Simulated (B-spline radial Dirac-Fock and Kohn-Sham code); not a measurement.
**Form factor and incoherent scattering function of Bh¹⁰⁶⁺**

System: Bh¹⁰⁶⁺, 1s1 (predicted ground configuration).

Calculated with a radial B-spline solver, using Dirac-Fock densities. f₀ is the Fourier transform of the spherical electron density, S the Waller-Hartree incoherent function, and s = sin θ/λ. The electron scattering factor follows from the Mott-Bethe formula f_e = 0.023934 Å⁻¹·(Z − f₀)/s².

```
s (Å⁻¹)     f₀      S   f_e (Å)
      0  1.000  0.000         –
   0.05  1.000  0.000  1014.802
    0.1  1.000  0.000   253.700
   0.15  1.000  0.000   112.756
    0.2  1.000  0.000    63.425
   0.25  1.000  0.000    40.592
    0.3  1.000  0.000    28.189
   0.35  1.000  0.000    20.710
    0.4  1.000  0.000    15.856
   0.45  1.000  0.000    12.528
    0.5  1.000  0.001    10.148
    0.6  1.000  0.001     7.047
    0.7  0.999  0.001     5.178
    0.8  0.999  0.002     3.964
    0.9  0.999  0.002     3.132
      1  0.999  0.002     2.537
    1.1  0.999  0.003     2.097
    1.2  0.998  0.003     1.762
    1.4  0.998  0.005     1.294
    1.6  0.997  0.006     0.991
    1.8  0.996  0.008     0.783
      2  0.995  0.009     0.634
    2.5  0.993  0.015     0.406
      3  0.989  0.021     0.282
    3.5  0.986  0.029     0.207
      4  0.981  0.037     0.159
      5  0.971  0.057     0.102
      6  0.959  0.081     0.070
```

f₀ starts at the number of electrons, 1. The sum of ⟨r²⟩ over the electrons is 0.0001615 bohr². For an ion f_e diverges as s goes to zero, because of the net charge.
